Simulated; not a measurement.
Consider the ligand exchange at a B–C bond: `CB(Cl)O[SiH3]` + HBr → `[SiH3]OB(Cl)Br` + CH₄.

Calculated with an electronic-structure code (gas phase, PBE0-D4/def2-TZVP geometries, no zero-point term in ΔE). CCSD(T)/CBS adds triple-zeta CCSD(T) − MP2 to the extrapolated MP2 energy (def2 sets, frozen cores). This one scheme is used for every species. Functionals use def2-TZVPP. B3LYP here is the variant with VWN-RPA as its local correlation; programs differ in this. HSE06 is defined as in plane-wave codes. For Br outer-core shells are correlated without core-valence functions, which leaves a few kJ/mol of doubt a bond. Scalar relativity is left out up to krypton. Each species was taken in one conformer, which may not be the lowest.

`CB(Cl)O[SiH3]`:

Cartesian coordinates in Å:
```
C 1.255 0.490 -1.581
B 0.193 -0.137 -0.630
Cl -0.792 -1.513 -1.215
O -0.023 0.309 0.619
Si -1.078 -0.173 1.813
H 0.779 0.852 -2.497
H 1.792 1.315 -1.111
H 1.977 -0.268 -1.899
H -0.821 0.727 2.960
H -2.477 -0.023 1.347
H -0.807 -1.579 2.194
```

HBr:

```xyz
2

Br   -0.697   -0.001   -0.136
H     0.697    0.001    0.136
```

`[SiH3]OB(Cl)Br`:

Cartesian coordinates in Å:
```
Si -1.264 0.108 0.107
O 0.298 -0.036 0.679
B 1.486 -0.130 0.091
Cl 2.939 -0.272 1.052
Br 1.643 -0.111 -1.835
H -1.382 1.349 -0.692
H -1.597 -1.080 -0.712
H -2.121 0.174 1.310
```

CH₄:

```xyz
5

C     0.000    0.000    0.000
H    -0.727   -0.567   -0.580
H    -0.084   -0.270    1.052
H    -0.193    1.066   -0.118
H     1.005   -0.228   -0.354
```

```csv
level,ΔE (kJ/mol),difference from CCSD(T)/CBS
PBE-D4,-65.6,-0.3
revPBE-D4,-65.7,-0.4
BLYP-D4,-65.8,-0.5
r2SCAN-D4,-66.0,-0.7
B97M-V,-63.1,2.2
PBE0-D4,-64.0,1.3
r2SCANh-D4,-65.4,-0.1
r2SCAN0-D4,-64.6,0.7
HSE06-D4,-64.3,1.0
BHLYP-D4,-64.3,1.0
CAM-B3LYP-D4,-60.2,5.1
ωB97X-V,-61.7,3.6
ωB97M-V,-61.9,3.4
B2PLYP,-65.4,-0.1
PBE-QIDH,-65.8,-0.5
PBE,-64.7,0.6
BLYP,-63.9,1.4
PBE0,-63.2,2.1
B3LYP,-62.6,2.7
r2SCANh,-65.4,-0.1
r2SCAN0,-64.6,0.7
HSE06,-63.4,1.9
BHLYP,-61.0,4.3
CAM-B3LYP,-59.1,6.2
LC-ωPBE,-59.5,5.8
RPA@PBE/def2-TZVPP,-63.1,2.2
HF/def2-SVP,-59.2,6.1
MP2/def2-SVP,-70.9,-5.6
CCSD/def2-SVP,-62.6,2.7
CCSD(T)/def2-SVP,-64.5,0.8
HF/def2-TZVPP,-60.2,5.1
MP2/def2-TZVPP,-71.0,-5.7
SCS-MP2/def2-TZVPP,-68.2,-2.9
CCSD/def2-TZVPP,-61.8,3.5
CCSD(T)/def2-TZVPP,-63.8,1.5
HF/def2-QZVPP,-59.4,5.9
MP2/def2-QZVPP,-71.6,-6.3
HF/CBS(def2),-59.3,6.0
MP2/CBS(def2),-72.5,-7.2
CCSD/CBS(def2),-63.2,2.1
CCSD(T)/CBS,-65.3,0
```

Largest T1 diagnostic among the species: 0.012.

Leaving LDA and LC-ωPBE aside and taking each functional with its dispersion term where it has one, the values spread over 5.7 kJ/mol, from r2SCAN-D4 to CAM-B3LYP-D4. LDA lies +5.0 kJ/mol from PBE without D4. In def2-TZVPP, CCSD(T) changes the Hartree–Fock value by −3.6 kJ/mol (the triples alone add −2.0 kJ/mol) and MP2 changes it by −10.9 kJ/mol.

CCSD(T)/CBS has its own doubt, a few kJ/mol and more with outer-core shells, so smaller differences from it don't rank the levels.

Wall times of runs on species here (2 to 11 atoms): LC-wPBE/def2-TZVPP single point, 0.55 s on 2 threads; BHLYP-D4/def2-TZVPP single point (4 runs), 0.25 to 4.4 s each on 2 to 4 threads; CCSD(T)/def2-SVP single point (4 runs), 0.2 to 7.5 s each on 2 to 4 threads; HSE06-D4/def2-TZVPP single point, 3.8 s on 4 threads; wB97M-V/def2-TZVPP single point (4 runs), 0.9 to 14 s each on 2 to 4 threads; CCSD(T)/def2-TZVPP single point (4 runs), 0.55 s to 3.3 min each on 2 to 4 threads. They ran on AMD EPYC 7R13 or Arm Neoverse V1 (where recorded). Some hosts were shared, so the times are rough. The program was a development build.
